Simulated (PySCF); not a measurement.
All of these have the formula CH9NOSi2. Theory: TDDFT wB97X-D/def2-SVPD, vertical, gas phase, core orbitals frozen in the response (PySCF). Geometries: GFN2-xTB; one conformer of each isolated species. Triplets are in the Tamm–Dancoff approximation.

A. `CN([SiH3])[SiH2]O`
B. `C[Si@H](N)O[SiH3]`
C. `CO[Si@H](N)[SiH3]`
D. `CN[SiH2]O[SiH3]`

Lowest singlet levels (six at most, fewer where fewer were computed) with oscillator strengths:

1. 196 nm (f 0.002); 189 nm (f 0.006); 171 nm (f 0.002); 169 nm (f 0.047); 160 nm (f 0.031); 158 nm (f 0.012); T1 6.17 eV
2. 199 nm (f 0.005); 192 nm (f 0.028); 169 nm (f 0.030); 167 nm (f 0.015); 162 nm (f 0.007); 159 nm (f 0.039); T1 5.90 eV
3. 200 nm (f 0.004); 191 nm (f 0.002); 167 nm (f 0.026); 163 nm (f 0.015); 161 nm (f 0.017); 160 nm (f 0.003); T1 6.00 eV
4. 181 nm (f 0.032); 165 nm (f 0.012); 160 nm (f 0.009); 158 nm (f 0.001); 151 nm (f 0.058); 148 nm (f 0.048); T1 6.61 eV

Question: Match each spectrum to its molecule.

Answer: 1 = A, 2 = C, 3 = D, 4 = B.
- A: S1 at 6.31 eV, HOMO→LUMO (64%), HOMO→LUMO+1 (24%); Löwdin shares by element: HOMO nitrogen 53%, silicon 16%, carbon 9% (atoms not listed hold the other 21%); LUMO silicon 47%, oxygen 17%, hydrogen 10% or more (atoms not listed hold the other 25%); HOMO -8.86 and LUMO 1.77 eV.
- B: S1 at 6.84 eV, HOMO→LUMO (64%), HOMO→LUMO+2 (12%), HOMO→LUMO+1 (9%); Löwdin shares by element: HOMO nitrogen 53%, silicon 14% or more, hydrogen 10% or more, carbon 7% (atoms not listed hold the other 16%); LUMO silicon 47%, hydrogen 13% or more (atoms not listed hold the other 40%); HOMO -9.36 and LUMO 1.89 eV.
- C: S1 at 6.24 eV, HOMO→LUMO (85%); Löwdin shares by element: HOMO nitrogen 44%, silicon 26%, hydrogen 12% or more (atoms not listed hold the other 18%); LUMO silicon 44%, nitrogen 9%, hydrogen 9% or more (atoms not listed hold the other 39%); HOMO -9.17 and LUMO 1.70 eV.
- D: S1 at 6.19 eV, HOMO→LUMO+1 (51%), HOMO→LUMO (26%), HOMO→LUMO+2 (14%); Löwdin shares by element: HOMO nitrogen 57%, carbon 11%, silicon 10% or more, hydrogen 5% or more (atoms not listed hold the other 16%); LUMO silicon 47%, oxygen 10%, hydrogen 9% or more (atoms not listed hold the other 34%); HOMO -8.70 and LUMO 1.85 eV.
A and C have S1 within 0.08 eV of each other; their strongest listed levels stand at 7.32 eV (f 0.047) and 7.78 eV (f 0.039).
A and D have S1 within 0.13 eV of each other; their strongest listed levels stand at 7.32 eV (f 0.047) and 7.44 eV (f 0.026).
C and D have S1 within 0.05 eV of each other; their strongest listed levels stand at 7.78 eV (f 0.039) and 7.44 eV (f 0.026).

Cost: 4 timed runs behind this (TDDFT wB97X-D/def2-SVPD; inputs of 14 atoms) took 25 to 28 s of wall time each, on one thread of Arm Neoverse V1 (where recorded). Some hosts were shared, so the times are rough.
